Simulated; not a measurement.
The structure below was handed to an optimiser as a first guess. [Zn(OH)2]+ (intended: bonds Zn1–O2, Zn1–O4, O2–H3, O4–H5), torsions set: O2-Zn1-O4-H5 = 180 deg, O4-Zn1-O2-H3 = 120 deg.

```xyz
5

Zn     0.0977     0.2529     0.1252
O      1.3472    -0.0724    -0.9919
H      1.3660     0.2706    -1.8831
O     -1.1092    -0.4708     1.0918
H     -1.7017     0.0198     1.6580
```
Charge +1, spin multiplicity 2.

Problem. What does the optimisation end at, by PBE0/def2-TZVP, unrestricted?

Solution. After 8 energy evaluations the energy has fallen by 10.7 kcal/mol and the intended bonds are there. The end point (C2v): minimum. The set torsions now read -180, 180°.

Final geometry:
```xyz
5

Zn     0.1099    -0.1542     0.0883
O      1.3953    -0.1106    -1.1359
H      1.3900     0.5084    -1.8847
O     -1.0425    -0.3857     1.4192
H     -1.8527     0.1421     1.5132
```

At the end point <S²> = 0.77. The multiplicity was held at 2; other spin states were not compared, and one may lie lower. Bonds are judged by distance (1.2 times the sum of covalent radii, 1.32 for bridging hydrogen, 1.5 where pieces are held stiffly; atoms across a flat four-ring of two O, N, S or halogen bridges, and doubly bridged s-block atoms, are not joined).
